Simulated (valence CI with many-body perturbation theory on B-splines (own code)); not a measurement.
**Questions on Cn XLVIII**

Calculated by configuration interaction combined with many-body perturbation theory (CI+MBPT): five valence electrons over a frozen Dirac-Fock core [Kr] 4d10 4f14, a basis of 9 s, 9 p, 8 d, 6 f, 3 g, 1 h functions for each j, with the one-electron correlation potential Σ1, the two-electron term Σ2, the three-electron term Σ3, Breit, model QED; selected CI, second order for the rest (own B-spline code, finite nucleus).

No measured spectrum was set against this ion. As an estimate, large intervals hold to a few tenths of a per cent, small ones and those within an open d or f shell to about a per cent. The list stops below the first excitations out of the core. The start configuration was taken from a lighter ion of the sequence.

Levels are named by their leading jj configuration (3d3/2^4 stands for four electrons in 3d with j = 3/2), which in mixed levels can hold well under half, so a name can repeat and another be missing.

Rates and lifetimes use the calculated energies. Strong lines usually hold to 10 to 20 %, long lifetimes can be off by a factor of two.

Task: What is the ground level?

Result: (5s^2 5p1/2^2 5p3/2) J=3/2, composition 49 % 5s2 5p3 2P° + 27 % 5s2 5p3 2D° + 23 % 5s2 5p3 4S°, g = 1.338.

Task: What is the ionisation energy?

Result: 1982.1 eV.

Task: Where does the other parity begin?

Result: At (5s^2 5p1/2^2 5d3/2) J=3/2, 1369800 cm⁻¹.

Task: How well does LS coupling describe the low levels?

Result: Among the lowest 6 levels the leading LS term, summed over configurations, holds 64 % on average. For single configurations the figures are 64 % in LS and 100 % in jj coupling. Terms mix most in the J = 5/2 level at 1781300 cm⁻¹, where the leading one holds 36 %.

Task: Among levels below 3021800 cm⁻¹, which E1 lines absorb most strongly from the ground level?

Result: to (5s^2 5p1/2^2 5d5/2) J=5/2 at 5.614 nm, f = 0.595; to (5s^2 5p1/2^2 5d3/2) J=3/2 at 7.300 nm, f = 0.0470.

The run behind this took 2.4 min of wall time on one thread of Arm Neoverse N1. The host was shared with other jobs, which can slow a run.
